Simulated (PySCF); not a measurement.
NTi (SMILES [N]#[Ti]), doublet, geometry from GFN2-xTB (such geometries of metal compounds can be far from the true shape).

The PySCF input:
```python
from pyscf import gto, scf, dft

mol = gto.Mole()
mol.atom = '''
    Ti   -0.00000000   -0.00000000   -0.41370624
    N     0.00000000    0.00000000    1.30021962
'''
mol.basis = 'cc-pvtz'
mol.spin = 1
mol.verbose = 4
mol.symmetry = True
mol.build()

mf = dft.UKS(mol)
mf.xc = 'r2scan'
mf = mf.density_fit(auxbasis='def2-universal-jkfit')
mf.kernel()
mf.analyze()
```

Q: What does this run give for the <S^2>, total energy?

A: 
<S^2>: 0.795
total energy: -904.0737 Eh

These values belong to the state on which the SCF converged, which isn't shown to be the lowest.

Q: Roughly what does it cost on one core?

A: very roughly 15 core-seconds.
